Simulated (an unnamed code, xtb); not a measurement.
## C4H5BBrN: 8 structures ranked

8 gas-phase structures of C4H5BBrN, from a drawn sample of its isomers (lower ones may exist). Each was relaxed with GFN2-xTB:

A. `Bn1cccc1Br`, a singlet
B. `Bc1cc[nH]c1Br`, a singlet
C. `Bc1ccc(Br)[nH]1`, a singlet
D. `Bc1[nH]ccc1Br`, a singlet
E. `Bc1cc(Br)c[nH]1`, a singlet
F. `Bc1c[nH]cc1Br`, a singlet
G. `Bn1ccc(Br)c1`, a singlet
H. `Bc1c[nH]c(Br)c1`, a singlet

Task: Make a reasoned guess at their ranking by r2SCAN-D4/def2-SVP//GFN2-xTB single-point energy.

Result: Calculated order at r2SCAN-D4/def2-SVP//GFN2-xTB: G (0.0), A (1.8), D (10.2), C (10.4), E (10.8), F (14.9), B (15.1), H (15.5) kcal/mol. Less than 1 kcal/mol parts D and C; C and E; F and B; B and H, so the order within those pairs means little.

Energies above the lowest of each column, in kcal/mol; the last columns are at r2SCAN-D4/def2-SVP geometries and were run for some of them only (a dash: not run or not comparable):

```
structure  GFN2-xTB  HF/STO-3G  r2SCAN-D4/def2-SVP//GFN2-xTB  r2SCAN-D4/def2-SVP  CCSD(T)/def2-SVP + ΔMP2/def2-TZVPP
        G       0.0        0.0                           0.0                 0.0                                 0.0
        A       0.8        1.4                           1.8                 1.7                                 1.8
        D      18.0       22.3                          10.2                10.4                                14.1
        C      18.7       22.8                          10.4                10.5                                14.5
        E      19.0       23.1                          10.8                11.0                                14.6
        F      22.2       25.6                          14.9                15.0                                17.4
        B      21.9       25.7                          15.1                   –                                   –
        H      22.8       26.1                          15.5                   –                                   –
```

Every level run on G puts it lowest or level with the lowest. Flexible structures stand in one conformer each, not always the lowest. Frequencies (GFN2-xTB) were run for A, C, D, E, F, G alone. ΔMP2 is the change of the MP2 energy from the smaller to the larger basis.

Over these structures GFN2-xTB departs from r2SCAN-D4/def2-SVP//GFN2-xTB by 3.0 kcal/mol on average once a common shift is removed. The r2SCAN-D4/def2-SVP//GFN2-xTB energy: about 4.8 s on a shared host (unnamed code, xtb 6.7.1).

Hardware used for the timed runs behind this: 2 threads of Intel Xeon at 2.5 GHz (Skylake/Cascade Lake). The machines were shared, and the unnamed code was a development build.
